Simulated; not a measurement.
Hf XLVII, 26 electrons, occupied as [Ne] 3s1.5 3p6 3d8 4d0.5 (fractional occupations, a model configuration). All-electron calculation, Dirac Kohn-Sham, BLYP, spin-unpolarised, spherical densities, finite nucleus; open shells are shared between the two j in proportion to 2j + 1; Fermi nuclear charge, rms radius 5.347 fm. Program: a radial shooting solver on a logarithmic mesh with Libxc functionals.

Radial electron density D(r) = 4 pi r^2 rho(r):

```
   r/bohr * D(r) (the largest magnitude, 126, reaches the edge; | marks zero)
 0.002031 |        *
  0.00229 |         *
 0.002582 |           *
 0.002911 |             *
 0.003283 |               *
 0.003672 |                  *
  0.00414 |                    *
 0.004668 |                       *
 0.005263 |                           *
 0.005934 |                              *
  0.00669 |                                 *
 0.007543 |                                    *
 0.008505 |                                      *
 0.009589 |                                         *
  0.01073 |                                          *
  0.01209 |                                           *
  0.01363 |                                           *
  0.01537 |                                          *
  0.01733 |                                         *
  0.01954 |                                        *
  0.02204 |                                      *
  0.02484 |                                      *
  0.02801 |                                      *
  0.03133 |                                       *
  0.03533 |                                          *
  0.03983 |                                              *
  0.04491 |                                                  *
  0.05063 |                                                     *
  0.05709 |                                                      *
  0.06437 |                                                     *
  0.07258 |                                                  *
  0.08183 |                                             *
  0.09153 |                                         *
   0.1032 |                                      *
   0.1164 |                                     *
   0.1312 |                                      *
   0.1479 |                                        *
   0.1668 |                                        *
    0.188 |                                      *
    0.212 |                                 *
    0.239 |                         *
   0.2674 |                 *
   0.3015 |          *
   0.3399 |     *
   0.3832 |  *
   0.4321 |*
   0.4872 |*
   0.5493 *
   0.6193 *
   0.6983 *
    0.781 *
   0.8806 *
   0.9929 *
    1.119 *
```

D(r) has 3 maxima, at r = 0.0131, 0.0580, 0.163 bohr, and minima at 0.0257, 0.115 bohr, inside which lie 2.03, 11.38 electrons.

Run time: the run behind this needed 0.12 s (wall time) on one thread (processor not recorded).
